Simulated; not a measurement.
## Molecular dynamics of BF2H6NSi

Input:

```yaml
crystal:
  periodic: [false, false, false]
  atoms:
    - { symbol: B, position_ang: [-0.7737, -0.4174, -0.4347] }
    - { symbol: Si, position_ang: [1.2109, -0.7697, 0.6256] }
    - { symbol: F, position_ang: [-0.7243, -0.8148, -1.7163] }
    - { symbol: F, position_ang: [-1.815, -0.8788, 0.2771] }
    - { symbol: H, position_ang: [0.2202, 0.749, 0.1431] }
    - { symbol: "N", position_ang: [-0.8262, 1.3867, -0.4002] }
    - { symbol: H, position_ang: [2.3917, -0.5051, -0.2015] }
    - { symbol: H, position_ang: [1.4514, -0.1668, 1.9438] }
    - { symbol: H, position_ang: [1.167, -2.2131, 0.8518] }
    - { symbol: H, position_ang: [-1.5306, 1.7785, 0.201] }
    - { symbol: H, position_ang: [-0.7715, 1.8517, -1.2897] }
magnetization:
  spin_polarized: true
basis:
  gaussian: { orbitals: STO-3G }
hamiltonian:
  xc: hf
md:
  timestep: 0.5
  n_steps: 150
  ensemble: nve
  temperature: 1000.0
  initial_velocities: maxwell_boltzmann
  seed: 293308
```

Run as:

```bash
$ dft run input.yaml --threads 1 --pin off --max-ram 2048MiB --backend cpu --events-out ev --progress --plain --runs-dir out
```

It starts from a rough guess of a transition structure, not a stationary point.

Output, in part (one step line in 6, the closing report, with atoms numbered from 0):

```
md step     0: t =     0.00 fs  T =  1000.0 K  F+E_penalty+E_count = -15327.03511240 eV  E_kin = 1.163340 eV  conserved = -15325.87177241 eV  (32 SCF iters)
md step     6: t =     3.00 fs  T =  1655.3 K  F+E_penalty+E_count = -15327.81228744 eV  E_kin = 1.925699 eV  conserved = -15325.88658889 eV  (26 SCF iters)
md step    12: t =     6.00 fs  T =  2687.6 K  F+E_penalty+E_count = -15329.03211710 eV  E_kin = 3.126562 eV  conserved = -15325.90555528 eV  (25 SCF iters)
md step    18: t =     9.00 fs  T =  1436.6 K  F+E_penalty+E_count = -15327.54025417 eV  E_kin = 1.671300 eV  conserved = -15325.86895464 eV  (28 SCF iters)
md step    24: t =    12.00 fs  T =  2805.3 K  F+E_penalty+E_count = -15329.15681033 eV  E_kin = 3.263544 eV  conserved = -15325.89326634 eV  (46 SCF iters)
md step    30: t =    15.00 fs  T =  2822.9 K  F+E_penalty+E_count = -15329.18271604 eV  E_kin = 3.284040 eV  conserved = -15325.89867615 eV  (25 SCF iters)
md step    36: t =    18.00 fs  T =  1774.9 K  F+E_penalty+E_count = -15327.93472335 eV  E_kin = 2.064757 eV  conserved = -15325.86996668 eV  (27 SCF iters)
md step    42: t =    21.00 fs  T =  2196.3 K  F+E_penalty+E_count = -15328.44426855 eV  E_kin = 2.555075 eV  conserved = -15325.88919398 eV  (25 SCF iters)
md step    48: t =    24.00 fs  T =  2583.9 K  F+E_penalty+E_count = -15328.90051750 eV  E_kin = 3.005965 eV  conserved = -15325.89455267 eV  (25 SCF iters)
md step    54: t =    27.00 fs  T =  1281.1 K  F+E_penalty+E_count = -15327.35581163 eV  E_kin = 1.490355 eV  conserved = -15325.86545675 eV  (26 SCF iters)
md step    60: t =    30.00 fs  T =  2200.2 K  F+E_penalty+E_count = -15328.45602012 eV  E_kin = 2.559582 eV  conserved = -15325.89643784 eV  (24 SCF iters)
md step    66: t =    33.00 fs  T =  2542.6 K  F+E_penalty+E_count = -15328.85118989 eV  E_kin = 2.957951 eV  conserved = -15325.89323865 eV  (24 SCF iters)
md step    72: t =    36.00 fs  T =  1180.4 K  F+E_penalty+E_count = -15327.23705540 eV  E_kin = 1.373195 eV  conserved = -15325.86386067 eV  (27 SCF iters)
md step    78: t =    39.00 fs  T =  2547.8 K  F+E_penalty+E_count = -15328.85818460 eV  E_kin = 2.963918 eV  conserved = -15325.89426704 eV  (25 SCF iters)
md step    84: t =    42.00 fs  T =  2415.8 K  F+E_penalty+E_count = -15328.69752597 eV  E_kin = 2.810395 eV  conserved = -15325.88713060 eV  (25 SCF iters)
md step    90: t =    45.00 fs  T =  1189.4 K  F+E_penalty+E_count = -15327.24712749 eV  E_kin = 1.383704 eV  conserved = -15325.86342311 eV  (28 SCF iters)
md step    96: t =    48.00 fs  T =  2876.4 K  F+E_penalty+E_count = -15329.23954563 eV  E_kin = 3.346276 eV  conserved = -15325.89326940 eV  (26 SCF iters)
md step   102: t =    51.00 fs  T =  2333.3 K  F+E_penalty+E_count = -15328.59522239 eV  E_kin = 2.714449 eV  conserved = -15325.88077318 eV  (24 SCF iters)
md step   108: t =    54.00 fs  T =  1791.9 K  F+E_penalty+E_count = -15327.95153113 eV  E_kin = 2.084574 eV  conserved = -15325.86695705 eV  (26 SCF iters)
md step   114: t =    57.00 fs  T =  3087.6 K  F+E_penalty+E_count = -15329.47831797 eV  E_kin = 3.591927 eV  conserved = -15325.88639116 eV  (24 SCF iters)
md step   120: t =    60.00 fs  T =  2036.1 K  F+E_penalty+E_count = -15328.24266847 eV  E_kin = 2.368714 eV  conserved = -15325.87395436 eV  (25 SCF iters)
md step   126: t =    63.00 fs  T =  1880.9 K  F+E_penalty+E_count = -15328.05645049 eV  E_kin = 2.188076 eV  conserved = -15325.86837459 eV  (27 SCF iters)
md step   132: t =    66.00 fs  T =  2718.9 K  F+E_penalty+E_count = -15329.04754545 eV  E_kin = 3.163020 eV  conserved = -15325.88452520 eV  (46 SCF iters)
md step   138: t =    69.00 fs  T =  1577.2 K  F+E_penalty+E_count = -15327.70946423 eV  E_kin = 1.834869 eV  conserved = -15325.87459526 eV  (25 SCF iters)
md step   144: t =    72.00 fs  T =  1822.7 K  F+E_penalty+E_count = -15327.99358953 eV  E_kin = 2.120439 eV  conserved = -15325.87315054 eV  (25 SCF iters)
md step   150: t =    75.00 fs  T =  1946.4 K  F+E_penalty+E_count = -15328.14565902 eV  E_kin = 2.264379 eV  conserved = -15325.88127968 eV  (45 SCF iters)
Total energy: -15328.14565902 eV, -563.2989631788 hartree
Atom 0 at    -0.561081    -0.716117    -0.339843 Å, force     2.309299    -1.146992     1.600445 eV/Å
Atom 1 at     1.197582    -0.972909     0.597424 Å, force    -1.503007    -1.064513     1.478109 eV/Å
Atom 2 at    -0.634407    -0.956329    -1.578283 Å, force     0.806763     0.623072    -4.477153 eV/Å
Atom 3 at    -1.663011    -1.064040     0.193770 Å, force    -2.629067     0.389401     2.813458 eV/Å
Atom 4 at    -0.449608     2.076052    -0.997355 Å, force     4.391393    -1.363725    -2.048812 eV/Å
Atom 5 at    -1.192004     2.304150    -0.451479 Å, force    -2.272989    -1.850858    -1.248360 eV/Å
Atom 6 at     2.355871    -0.883150    -0.211687 Å, force     0.048386    -0.429536    -0.296362 eV/Å
Atom 7 at     1.500188    -0.281523     1.787693 Å, force    -0.140666     0.883827     0.082194 eV/Å
Atom 8 at     0.874004    -2.291288     1.196194 Å, force     1.002939     0.893068    -1.183680 eV/Å
Atom 9 at    -0.895895     2.491487     0.481309 Å, force    -1.184506     1.761459     0.755580 eV/Å
Atom 10 at    -1.841188     2.658024    -1.158058 Å, force    -0.828545     1.304797     2.524580 eV/Å
Dipole moment:     0.156602     0.381254    -0.094905 e Å
```

The run went to its last step. The conserved energy stayed within 3.1 meV per atom of its start (net change -0.86 meV per atom), so there is no drift, though single steps change it by up to 31 meV in the whole system, a sign of fast motions only just resolved. The system heated up, since it started high on the potential surface and ran downhill. A run of 0.075 ps of so small a system gives no equilibrium averages. The orbitals stay closed-shell, which can raise the energy where a bond breaks towards radicals; this wasn't checked here. Limits of this set-up: minimal basis.

The step under study would form B1–N6, Si2–H5 and break B1–Si2, H5–N6. These pairs go: B1–N6 1.81 → 3.09 Å, Si2–H5 1.88 → 3.81 Å, B1–Si2 2.28 → 2.01 Å, H5–N6 1.34 → 0.95 Å. In the last frame they stand as before the step (other bonds may differ from the relaxed reactants and products). It ends as BF2H3Si + H3N. Pairs count as bonded within 1.25 times the sum of covalent radii (0.12 Å more for H–H).

Last frame:

```xyz
11
Properties=species:S:1:pos:R:3
B -0.561 -0.716 -0.340
Si 1.198 -0.973 0.597
F -0.634 -0.956 -1.578
F -1.663 -1.064 0.194
H -0.450 2.076 -0.997
N -1.192 2.304 -0.452
H 2.356 -0.883 -0.212
H 1.500 -0.281 1.788
H 0.874 -2.291 1.196
H -0.896 2.491 0.481
H -1.841 2.658 -1.158
```

The run took 110 s on 1 thread of Arm Neoverse V1 (shared host), peak memory 0.09 GiB.
